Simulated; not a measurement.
C2H3ClSi, SMILES `C=C[Si]Cl` (charge 0, multiplicity 3).

Z-matrix (Å, degrees):
```
C
C 1 1.3449
H 2 1.0840 1 122.25
H 2 1.0850 3 116.96 1 179.97
H 1 1.0875 2 119.95 3 179.98
Si 1 1.8177 5 115.13 2 -180.00
Cl 6 2.0509 1 117.42 5 -180.00
```
Charge 0, spin multiplicity 3 (the triplet is an excited state of this silylene, whose ground state is a singlet).

**Question.** Give the CASSCF energy and the corrected energy for frozen-core SC-NEVPT2@CASSCF(2e,2o)/cc-pVTZ // PBE0-D3(BJ)/def2-TZVP run with an electronic-structure code.

**Answer.** 
- CASSCF energy = -825.9245 Ha
- corrected energy = -826.5088 Ha
